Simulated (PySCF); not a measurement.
Calculation: TPSSh-D3(BJ)/def2-TZVP // B3LYP-D3(BJ)/def2-TZVP (PySCF).

```python
import json, numpy as np
from pyscf import gto, dft
from fastk import lowrank_exchange
atoms = """
O      2.104768     0.428677     0.601399
Si     1.283578     1.430264    -0.448023
C     -0.483935     0.820690    -0.362111
Si    -0.968121    -0.805471    -0.135345
H      1.626234    -0.184430     1.171089
H     -1.241668     1.504829    -0.740036
H     -2.318765    -1.355078    -0.370411
H     -0.002090    -1.839483     0.283438
"""
def scf(charge, spin, dm0=None):
    mol = gto.M(atom=atoms, basis='def2-tzvp', ecp={}, charge=charge, spin=spin, verbose=4, max_memory=3780)
    mf = dft.KS(mol, xc='tpssh').density_fit(auxbasis="def2-universal-jkfit")
    mf.disp = 'd3bj'
    mf.grids.level = 3
    mf.conv_tol = 1e-8
    mf.max_cycle = 60
    mf.kernel(dm0)
    if not mf.converged:
        mf = mf.newton().run(mf.mo_coeff, mf.mo_occ).undo_soscf()
    return mf
mf = scf(0, 0)
lowrank_exchange(mf)  # same exchange matrices as the stock routine, built faster for response steps
e, occ = np.ravel(mf.mo_energy), np.ravel(mf.mo_occ)
ev = 27.211386245988
occupied, empty = np.sort(e[occ > 0]) * ev, np.sort(e[occ == 0]) * ev
print("highest occupied levels (eV):", np.round(occupied[-6:], 3))
print("lowest empty levels (eV):", np.round(empty[:6], 3))
res = dict(converged=bool(mf.converged), energy=mf.e_tot, dispersion=float(mf.get_dispersion()) if mf.do_disp() else 0.0, nlc=bool(mf.do_nlc()), nao=mf.mol.nao, cycles=mf.cycles,
           occupied=occupied[-8:].tolist(), empty=empty[:8].tolist(), dipole=mf.dip_moment().tolist(), s2=float(mf.spin_square()[0]),
           mulliken=mf.mulliken_pop(verbose=3)[1].tolist(), meta_lowdin=mf.mulliken_meta(verbose=3)[1].tolist())
mf.grids = dft.gen_grid.Grids(mf.mol).set(level=2).build()  # coarser grid for the response steps
for singlet, n in ((True, 6), (False, 3)):
    td = mf.TDA(); td.singlet = singlet; td.nstates = n; td.conv_tol = 1e-4; td.kernel(); td.analyze(verbose=3)
    res["singlets" if singlet else "triplets"] = dict(e=(td.e * ev).tolist(), converged=np.ravel(td.converged).tolist(), f=td.oscillator_strength().tolist() if singlet else None)
dm = mf.make_rdm1()
res["vertical"] = []
for charge, spin in [(1, 1)]:
    ion = scf(charge, spin, np.array([dm / 2, dm / 2]) if dm.ndim == 2 else dm.sum(0))
    res["vertical"].append(dict(charge=charge, spin=spin, energy=ion.e_tot, converged=bool(ion.converged), s2=float(ion.spin_square()[0]), homo=float(np.ravel(ion.mo_energy)[np.ravel(ion.mo_occ) > 0].max() * ev)))
json.dump(res, open("result.json", "w"))
```

Output (fastk is a local helper that only speeds up exchange builds; the second block of atomic charges is the meta-Löwdin one):

```
nuclear repulsion = 184.853925601633
number of shells = 64
number of NR pGTOs = 250
number of NR cGTOs = 160
basis = def2-tzvp
ecp = {}

******** <class 'pyscf.df.df_jk.DFRKS'> ********
method = DFRKS
initial guess = minao
damping factor = 0
level_shift factor = 0
DIIS = <class 'pyscf.scf.diis.CDIIS'>
diis_start_cycle = 1
diis_space = 8
diis_damp = 0
SCF conv_tol = 1e-08
SCF conv_tol_grad = None
SCF max_cycles = 60
direct_scf = False
XC library pyscf.dft.libxc version 7.1.2
    S. Lehtola, C. Steigemann, M. J. T. Oliveira, and M. A. L. Marques,  SoftwareX 7, 1–5 (2018)
XC functionals = tpssh
    V. N. Staroverov, G. E. Scuseria, J. Tao, and J. P. Perdew,  J. Chem. Phys. 119, 12129 (2003)
radial grids:
    Treutler-Ahlrichs [JCP 102, 346 (1995); DOI:10.1063/1.469408] (M4) radial grids

becke partition: Becke, JCP 88, 2547 (1988); DOI:10.1063/1.454033
grids dens level: 3
symmetrized grids: False
small_rho_cutoff = 0
Initial guess from minao.
tot grids = 105792
******** <class 'pyscf.df.df.DF'> ********
auxbasis = def2-universal-jkfit
Calc dispersion correction with DFTD3.
Parameters: xc=tpssh, version=d3bj, atm=False
init E= -694.913900617237
  HOMO = -0.243090487450431  LUMO = -0.123728837575514  gap/eV = 3.24800
cycle= 1 E= -694.589618100565  delta_E= 0.324  |g|= 0.961  |ddm|= 2.25
  HOMO = -0.102983185113578  LUMO = -0.0438885537658943  gap/eV = 1.60805
cycle= 2 E= -693.544024412377  delta_E= 1.05  |g|= 2.16  |ddm|= 2.35
  HOMO = -0.209236069949789  LUMO = -0.0941897833021343  gap/eV = 3.13057
cycle= 3 E= -694.773749494944  delta_E= -1.23  |g|= 0.22  |ddm|= 1.97
  HOMO = -0.211069630398043  LUMO = -0.106901227853768  gap/eV = 2.83457
cycle= 4 E= -694.778291252811  delta_E= -0.00454  |g|= 0.193  |ddm|= 0.293
  HOMO = -0.206403751815803  LUMO = -0.100884758018786  gap/eV = 2.87132
cycle= 5 E= -694.786889275712  delta_E= -0.0086  |g|= 0.0641  |ddm|= 0.166
  HOMO = -0.2108038283169  LUMO = -0.0994190627127622  gap/eV = 3.03093
cycle= 6 E= -694.788264584931  delta_E= -0.00138  |g|= 0.0191  |ddm|= 0.0756
  HOMO = -0.209223610728406  LUMO = -0.0995851348690877  gap/eV = 2.98341
cycle= 7 E= -694.788373221026  delta_E= -0.000109  |g|= 0.00376  |ddm|= 0.0213
  HOMO = -0.209540616064034  LUMO = -0.0994721093667721  gap/eV = 2.99512
cycle= 8 E= -694.788377657096  delta_E= -4.44e-06  |g|= 0.000711  |ddm|= 0.0052
  HOMO = -0.209529418619519  LUMO = -0.0995051955963078  gap/eV = 2.99391
cycle= 9 E= -694.7883778059  delta_E= -1.49e-07  |g|= 0.000205  |ddm|= 0.000814
  HOMO = -0.209537935710424  LUMO = -0.099496684075767  gap/eV = 2.99437
cycle= 10 E= -694.78837782058  delta_E= -1.47e-08  |g|= 5.61e-05  |ddm|= 0.000273
  HOMO = -0.20953979278316  LUMO = -0.0994977606013805  gap/eV = 2.99440
cycle= 11 E= -694.788377821598  delta_E= -1.02e-09  |g|= 1.06e-05  |ddm|= 7.54e-05
  HOMO = -0.209540304708793  LUMO = -0.0994976557299267  gap/eV = 2.99441
Extra cycle  E= -694.788377821585  delta_E= 1.32e-11  |g|= 1.22e-05  |ddm|= 2.69e-05
converged SCF energy = -694.788377821585
highest occupied levels (eV): [-10.088  -9.823  -9.007  -8.702  -6.759  -5.702]
lowest empty levels (eV): [-2.707 -1.06  -0.071  0.371  0.995  1.535]
Calc dispersion correction with DFTD3.
Parameters: xc=tpssh, version=d3bj, atm=False
Dipole moment(X, Y, Z, Debye): -2.70071, -2.28568,  0.75785
 ** Mulliken atomic charges  **
charge of    0O =     -0.49633
charge of    1Si =      0.31915
charge of    2C =     -0.43919
charge of    3Si =      0.17053
charge of    4H =      0.29906
charge of    5H =      0.13850
charge of    6H =      0.00391
charge of    7H =      0.00438
 ** Mulliken atomic charges  **
charge of    0O =     -0.69471
charge of    1Si =      0.56000
charge of    2C =     -0.69801
charge of    3Si =      0.51432
charge of    4H =      0.32933
charge of    5H =      0.15023
charge of    6H =     -0.07393
charge of    7H =     -0.08722
tot grids = 67760

******** <class 'pyscf.tdscf.rks.TDA'> for <class 'pyscf.df.df_jk.DFRKS'> ********
nstates = 6 singlet
deg_eia_thresh = 1.000e-03
wfnsym = None
conv_tol = 0.0001
eigh lindep = 1e-12
eigh level_shift = 0
eigh max_cycle = 100

Excitation energies (eV)
[2.73370558 4.35707147 4.70819745 5.38965508 5.57348551 5.65729955]

** Singlet excitation energies and oscillator strengths **
Excited State   1:      2.73371 eV    453.54 nm  f=0.0271
Excited State   2:      4.35707 eV    284.56 nm  f=0.1461
Excited State   3:      4.70820 eV    263.34 nm  f=0.1234
Excited State   4:      5.38966 eV    230.04 nm  f=0.1108
Excited State   5:      5.57349 eV    222.45 nm  f=0.0062
Excited State   6:      5.65730 eV    219.16 nm  f=0.0125

******** <class 'pyscf.tdscf.rks.TDA'> for <class 'pyscf.df.df_jk.DFRKS'> ********
nstates = 3 triplet
deg_eia_thresh = 1.000e-03
wfnsym = None
conv_tol = 0.0001
eigh lindep = 1e-12
eigh level_shift = 0
eigh max_cycle = 100

Excitation energies (eV)
[1.89949899 2.66594881 3.3294235 ]

** Triplet excitation energies and oscillator strengths **
Excited State   1:      1.89950 eV    652.72 nm  f=0.0000
Excited State   2:      2.66595 eV    465.07 nm  f=0.0000
Excited State   3:      3.32942 eV    372.39 nm  f=0.0000

nuclear repulsion = 184.853925601633
number of shells = 64
number of NR pGTOs = 250
number of NR cGTOs = 160
basis = def2-tzvp
ecp = {}

******** <class 'pyscf.df.df_jk.DFUKS'> ********
method = DFUKS
initial guess = minao
damping factor = 0
level_shift factor = 0
DIIS = <class 'pyscf.scf.diis.CDIIS'>
diis_start_cycle = 1
diis_space = 8
diis_damp = 0
SCF conv_tol = 1e-08
SCF conv_tol_grad = None
SCF max_cycles = 60
direct_scf = False
number electrons alpha = 23  beta = 22
XC library pyscf.dft.libxc version 7.1.2
    S. Lehtola, C. Steigemann, M. J. T. Oliveira, and M. A. L. Marques,  SoftwareX 7, 1–5 (2018)
XC functionals = tpssh
    V. N. Staroverov, G. E. Scuseria, J. Tao, and J. P. Perdew,  J. Chem. Phys. 119, 12129 (2003)
radial grids:
    Treutler-Ahlrichs [JCP 102, 346 (1995); DOI:10.1063/1.469408] (M4) radial grids

becke partition: Becke, JCP 88, 2547 (1988); DOI:10.1063/1.454033
grids dens level: 3
symmetrized grids: False
small_rho_cutoff = 0
tot grids = 105792
******** <class 'pyscf.df.df.DF'> ********
auxbasis = def2-universal-jkfit
Calc dispersion correction with DFTD3.
Parameters: xc=tpssh, version=d3bj, atm=False
init E= -694.788377821585
  alpha nocc = 23  HOMO = -0.209539143284435  LUMO = -0.0994977506962229
  beta  nocc = 22  HOMO = -0.248386436767792  LUMO = -0.209539143284433

WARN: HOMO -0.209539143284435 >= LUMO -0.209539143284433

cycle= 1 E= -694.451893584511  delta_E= 0.336  |g|= 0.198  |ddm|= 0.797
  alpha nocc = 23  HOMO = -0.491622676526614  LUMO = -0.330897938428535
  beta  nocc = 22  HOMO = -0.490809606068414  LUMO = -0.45861147274077
  HOMO = -0.490809606068  LUMO = -0.458611472741  gap/eV = 0.87616
cycle= 2 E= -694.43273040505  delta_E= 0.0192  |g|= 0.274  |ddm|= 0.708
  alpha nocc = 23  HOMO = -0.46068696287529  LUMO = -0.297856761451698
  beta  nocc = 22  HOMO = -0.45550557445825  LUMO = -0.397097910746254
  HOMO = -0.455505574458  LUMO = -0.397097910746  gap/eV = 1.58935
cycle= 3 E= -694.490134861763  delta_E= -0.0574  |g|= 0.0575  |ddm|= 0.337
  alpha nocc = 23  HOMO = -0.449985225896198  LUMO = -0.288932256970547
  beta  nocc = 22  HOMO = -0.446140057472952  LUMO = -0.385968186275498
  HOMO = -0.446140057473  LUMO = -0.385968186275  gap/eV = 1.63736
cycle= 4 E= -694.491455150814  delta_E= -0.00132  |g|= 0.0295  |ddm|= 0.0556
  alpha nocc = 23  HOMO = -0.449730602006103  LUMO = -0.287498952543466
  beta  nocc = 22  HOMO = -0.446278226091422  LUMO = -0.381845090497727
  HOMO = -0.446278226091  LUMO = -0.381845090498  gap/eV = 1.75331
cycle= 5 E= -694.491741464425  delta_E= -0.000286  |g|= 0.0147  |ddm|= 0.0244
  alpha nocc = 23  HOMO = -0.449697505521839  LUMO = -0.287872481971007
  beta  nocc = 22  HOMO = -0.446560325003702  LUMO = -0.380963864329772
  HOMO = -0.446560325004  LUMO = -0.38096386433  gap/eV = 1.78497
cycle= 6 E= -694.491834170423  delta_E= -9.27e-05  |g|= 0.00316  |ddm|= 0.0126
  alpha nocc = 23  HOMO = -0.449179770821483  LUMO = -0.287904000413711
  beta  nocc = 22  HOMO = -0.446269368288469  LUMO = -0.381038903073687
  HOMO = -0.446269368288  LUMO = -0.381038903074  gap/eV = 1.77501
cycle= 7 E= -694.491839712763  delta_E= -5.54e-06  |g|= 0.00226  |ddm|= 0.00563
  alpha nocc = 23  HOMO = -0.449538762819895  LUMO = -0.287998063426684
  beta  nocc = 22  HOMO = -0.446664071534933  LUMO = -0.381043405301241
  HOMO = -0.446664071535  LUMO = -0.381043405301  gap/eV = 1.78563
cycle= 8 E= -694.491842799831  delta_E= -3.09e-06  |g|= 0.000751  |ddm|= 0.00251
  alpha nocc = 23  HOMO = -0.449454552740411  LUMO = -0.288038376401055
  beta  nocc = 22  HOMO = -0.446627437525983  LUMO = -0.381052668629373
  HOMO = -0.446627437526  LUMO = -0.381052668629  gap/eV = 1.78438
cycle= 9 E= -694.49184328588  delta_E= -4.86e-07  |g|= 0.000251  |ddm|= 0.00111
  alpha nocc = 23  HOMO = -0.449429479569253  LUMO = -0.288034773142911
  beta  nocc = 22  HOMO = -0.446625925150819  LUMO = -0.381052105128646
  HOMO = -0.446625925151  LUMO = -0.381052105129  gap/eV = 1.78435
cycle= 10 E= -694.491843384295  delta_E= -9.84e-08  |g|= 0.00013  |ddm|= 0.000596
  alpha nocc = 23  HOMO = -0.449407894589668  LUMO = -0.288048209705472
  beta  nocc = 22  HOMO = -0.446629864614749  LUMO = -0.381074183822243
  HOMO = -0.446629864615  LUMO = -0.381074183822  gap/eV = 1.78386
cycle= 11 E= -694.491843430769  delta_E= -4.65e-08  |g|= 3.98e-05  |ddm|= 0.000571
  alpha nocc = 23  HOMO = -0.449399136450249  LUMO = -0.288049536286877
  beta  nocc = 22  HOMO = -0.446629980808389  LUMO = -0.381073399371502
  HOMO = -0.446629980808  LUMO = -0.381073399372  gap/eV = 1.78389
cycle= 12 E= -694.491843437521  delta_E= -6.75e-09  |g|= 2.55e-05  |ddm|= 0.000216
  alpha nocc = 23  HOMO = -0.449394208181381  LUMO = -0.288048939291492
  beta  nocc = 22  HOMO = -0.446628974958834  LUMO = -0.381078369627495
  HOMO = -0.446628974959  LUMO = -0.381078369627  gap/eV = 1.78372
Extra cycle  E= -694.491843438175  delta_E= -6.54e-10  |g|= 2.97e-05  |ddm|= 7.57e-05
converged SCF energy = -694.491843438175  <S^2> = 0.75681086  2S+1 = 2.0067993
```

Cost: very roughly 5 core-minutes.
